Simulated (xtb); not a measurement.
Someone meant to run GFN2-xTB run with xtb 6.7.1 on H7Si3, charge +1, singlet, geometry from GFN2-xTB (a state made from the parent by changing its charge), atoms displaced at random by about 0.06 Å a coordinate.

Here is a job for xtb.
```
$ xtb mol.xyz --gfn 2 --chrg 1 --uhf 0 --hess --json

# file mol.xyz
10

Si     2.30574434     0.28097940     0.20359387
Si     0.04372741    -0.28554943    -0.31401617
Si    -2.27598319     0.02736141     0.11695377
H      2.98228205    -0.95604787     0.63729172
H      2.09309560     1.36324282     1.27959657
H      2.86480909     0.87748484    -0.99749318
H      0.06350439    -1.33438018    -1.51022941
H     -2.90694420    -1.31680839     0.27561727
H     -2.69181330     0.78368955    -0.83074382
H     -2.24871889     0.75076698     1.59192291
```

It wrote (shortened):

```
   ID    Z sym.   atoms
    1   14 Si     1-3
    2    1 H      4-10

           -------------------------------------------------
          |                Calculation Setup                |
           -------------------------------------------------

           -------------------------------------------------
          |                 G F N 2 - x T B                 |
           -------------------------------------------------

          ...................................................
          :                      SETUP                      :
          :.................................................:
          :  # basis functions                  37          :
          :  # atomic orbitals                  34          :
          :  # shells                           16          :
          :  # electrons                        18          :
          :  max. iterations                   250          :
          :  Hamiltonian                  GFN2-xTB          :
          :  restarted?                      false          :
          :  GBSA solvation                  false          :
          :  PC potential                    false          :
          :  electronic temp.          300.0000000     K    :
          :  accuracy                    1.0000000          :
          :  -> integral cutoff          0.2500000E+02      :
          :  -> integral neglect         0.1000000E-07      :
          :  -> SCF convergence          0.1000000E-05 Eh   :
          :  -> wf. convergence          0.1000000E-03 e    :
          :  Broyden damping             0.4000000          :
          :  net charge                          1          :
          :  unpaired electrons                  0          :
          ...................................................

 iter      E             dE          RMSdq      gap      omega  full diag
   1     -8.2709112 -0.827091E+01  0.101E+01    1.91       0.0  T
   2     -8.3623274 -0.914162E-01  0.769E+00    1.77       1.0  T
   3     -8.3652539 -0.292649E-02  0.371E+00    1.92       1.0  T
   4     -8.3660596 -0.805717E-03  0.522E-01    2.13       1.0  T
   5     -8.3661031 -0.434760E-04  0.328E-01    2.13       1.0  T
   6     -8.3661362 -0.330878E-04  0.191E-01    2.17       1.0  T
   7     -8.3661599 -0.237021E-04  0.847E-02    2.16       1.0  T
   8     -8.3661641 -0.423814E-05  0.371E-02    2.16       1.0  T
   9     -8.3661650 -0.848791E-06  0.171E-02    2.16       1.8  T
[...]
         :: total energy              -8.281718666176 Eh    ::
[...]
       3    289.24    -0.44079 ( 99.91%)    -0.53651 (  0.09%)    -0.44087
   ------------------------------------------------------------------------

   temp. (K)  partition function   enthalpy   heat capacity  entropy
                                   cal/mol     cal/K/mol   cal/K/mol   J/K/mol
 298.15  VIB   13.5                 2412.764     18.068     13.247
         ROT  0.133E+06              888.752      2.981     26.429
         INT  0.180E+07             3301.517     21.049     39.676
         TR   0.844E+27             1481.254      4.968     39.429
         TOT                        4782.7707    26.0172    79.1049   330.9749

       T/K    H(0)-H(T)+PV         H(T)/Eh          T*S/Eh         G(T)/Eh
   ------------------------------------------------------------------------
    298.15    0.762183E-02    0.605889E-01    0.375853E-01    0.230036E-01
   ------------------------------------------------------------------------

         :::::::::::::::::::::::::::::::::::::::::::::::::::::
         ::                  THERMODYNAMIC                  ::
         :::::::::::::::::::::::::::::::::::::::::::::::::::::
         :: total free energy          -8.258715055409 Eh   ::
         ::.................................................::
         :: total energy               -8.281718666185 Eh   ::
         :: zero point energy           0.052967065834 Eh   ::
         :: G(RRHO) w/o ZPVE           -0.029963455058 Eh   ::
         :: G(RRHO) contrib.            0.023003610776 Eh   ::
         :::::::::::::::::::::::::::::::::::::::::::::::::::::
imag cut-off (cm-1) :    5.00
 found            2  significant imaginary frequencies
 writing imag mode distorted coords to xtbhess.xyz
 for further optimization.

           -------------------------------------------------
          | TOTAL ENERGY               -8.281718666185 Eh   |
          | TOTAL ENTHALPY             -8.221129770011 Eh   |
          | TOTAL FREE ENERGY          -8.258715055409 Eh   |
          | GRADIENT NORM               0.217051087824 Eh/α |
          | HOMO-LUMO GAP               2.156751956301 eV   |
           -------------------------------------------------
########################################################################
[WARNING] Runtime exception occurred
-1- hessian_numhess: Hessian on incompletely optimized geometry!
########################################################################

normal termination of xtb
```

Problem. Find the mistake and give the fix.

Solution. --hess was run on a geometry that wasn't optimised. The run ends without an error, but with the wrong result: -8.28172 Eh against -8.31320 Eh for the correct input (19.75 kcal/mol). Signs: imaginary modes of 1004i and 958i cm⁻¹; gradient norm 0.217 Eh/bohr in place of 0.000 Eh/bohr. Mend: use --ohess. That run still has two small imaginary modes (25i and 21i cm⁻¹), so its structure is not yet a confirmed minimum.
```diff
-$ xtb mol.xyz --gfn 2 --chrg 1 --uhf 0 --hess --json
+$ xtb mol.xyz --gfn 2 --chrg 1 --uhf 0 --ohess --json
```
